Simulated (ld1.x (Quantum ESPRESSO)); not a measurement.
# Transferability test, TM semilocal potential for Ni

| Item | Value |
| --- | --- |
| Element | nickel |
| Generator | ld1.x (Quantum ESPRESSO) 7.5 |
| Type | norm-conserving Troullier–Martins (semilocal form) |
| Functional | BLYP |
| Relativity | scalar-relativistic |
| Frozen core | [Ne] 3s2 |
| Valence charge | 16 |
| Reference configuration | 3p6 3d8 4s1.5 4p0 (charge +0.5) |
| Partial waves | 4s (bound): rc 1.50 bohr; 3p (bound): rc 1.00 bohr; 3d (bound): rc 1.40 bohr |
| Local potential | the d channel |
| Core correction | none |

Energies are relative to the spin-unpolarised reference configuration 3p6 3d8 4s1.5 4p0; without spin polarisation the order of configurations can differ from experiment. Not all tests gave a result: 1 of 7 tests not solved or not reliable. Left out of the table: 3p6 3d9 4s1 4p0 (pseudo-atom not self-consistent, printed error -2795 eV).

```tsv
valence configuration	charge	ΔE all-electron (eV)	error AE − PS (meV)
3p6 3d8 4s2 4p0	0	-3.712	+0.7
3p6 3d8 4s1 4p0	+1	5.637	-0.3
3p6 3d8 4s0 4p0	+2	23.186	-4.5
3p6 3d7 4s0 4p0	+3	60.659	-17
3p6 3d8 4s0 4p2	0	5.884	+33
3p5 3d8 4s2 4p0	+1	75.614	-175
```

Levels in the configuration 3p6 3d8 4s0 4p0:

```json
{"level": "3p", "all-electron (eV)": "-91.019", "pseudo (eV)": "-90.935"}
{"level": "3d", "all-electron (eV)": "-28.393", "pseudo (eV)": "-28.365"}
```

ld1.x printed “convergence not achieved” for 3 of the counted tests; their residual had stalled under 1e-8, short of the target of 1e-14.

Cost: the calculation behind this took 3.9 s of wall time on one thread (processor not recorded).
